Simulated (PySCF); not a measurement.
# Radial density of Rn⁴¹⁺ (radon, charge +41)

r2SCAN0, [Kr] 4d9, 2D determinant. Computed with PySCF 2.14 in an even-tempered Gaussian basis (18 s from 4.3 bohr⁻², ratio 2.5; 12 p from 5.6 bohr⁻², ratio 2.5; 9 d from 5.6 bohr⁻², ratio 2.5; 4 f from 29 bohr⁻², ratio 2.7; 3 g from 43 bohr⁻², ratio 2.7), with no relativity, point nucleus.

```tsv
r (bohr)	4πr²ρ (e/bohr)	4πr²(ρα − ρβ)
0.000256	0.3614	0.0000
0.000431	0.9920	0.0000
0.000725	2.669	0.0000
0.00122	6.935	0.0000
0.00205	17.01	0.0000
0.00345	37.86	0.0000
0.00580	71.72	0.0000
0.00976	104.9	0.0002
0.0164	108.6	0.0036
0.0276	107.6	0.0428
0.0464	153.4	0.3385
0.0781	138.2	1.2621
0.131	145.7	0.8765
0.221	69.79	0.8017
0.372	66.22	3.6210
0.625	5.542	0.2891
1.05	0.01246	0.0007
```

A non-relativistic calculation at this Z misses sizeable relativistic shifts. Spin-orbit coupling, absent here, splits the open shell strongly.
